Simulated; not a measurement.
The numbers below are computed, except where a source is named.
All-electron atom: Fr in [Rn] 7s1 (the NIST ground configuration).

Code: a radial shooting solver on a logarithmic mesh with Libxc functionals. Model: scalar-relativistic Kohn-Sham, r2SCAN, spin-polarised, spherical densities, finite nucleus; open shells are filled with parallel spins first (spin-orbit coupling, left out, can overturn this in heavy ions); meta-GGA in the generalised Kohn-Sham scheme; Fermi nuclear charge, rms radius 5.6951 fm.

Energy parts (eV):
| part | energy |
|---|---|
| total | -659911.90 |
| kinetic | 759149.33 |
| electron-nucleus | -1657055.75 |
| Hartree | 249651.06 |
| exchange-correlation | -11656.54 |

Orbitals (lengths in bohr, moments of r in powers of bohr; r(90%) holds 90 % of the orbital's charge):
orbital  occ.  eigenvalue (eV)  r(90%)
1s up       1        -101428.2  0.0273
1s down     1        -101428.2  0.0273
2s up       1        -18589.36  0.0970
2s down     1        -18589.36  0.0970
2p up       3        -15716.87  0.0935
2p down     3        -15716.87  0.0935
3s up       1        -4598.992   0.235
3s down     1        -4598.990   0.235
3p up       3        -3786.215   0.245
3p down     3        -3786.213   0.245
3d up       5        -3016.913   0.230
3d down     5        -3016.912   0.230
4s up       1        -1120.694   0.501
4s down     1        -1120.689   0.501
4p up       3        -853.6134   0.541
4p down     3        -853.6081   0.541
4d up       5        -562.3445   0.580
4d down     5        -562.3385   0.580
4f up       7        -246.7375   0.621
4f down     7        -246.7318   0.621
5s up       1        -225.4612    1.06
5s down     1        -225.4537    1.06
5p up       3        -146.7174    1.21
5p down     3        -146.7070    1.21
5d up       5         -58.9322    1.52
5d down     5         -58.9072    1.52
6s up       1         -29.2560    2.55
6s down     1         -29.2317    2.55
6p up       3         -12.6791    3.33
6p down     3         -12.6333    3.29
7s up       1          -2.4343    8.07

The highest occupied level is 7s up at -2.434 eV. Summed over all electrons, <r^2> = 100.4 bohr^2, which gives a Langevin (diamagnetic) susceptibility term of -79.5 x 10^-6 cm^3/mol.

The calculation behind this took 0.22 s of wall time on one thread (processor not recorded).
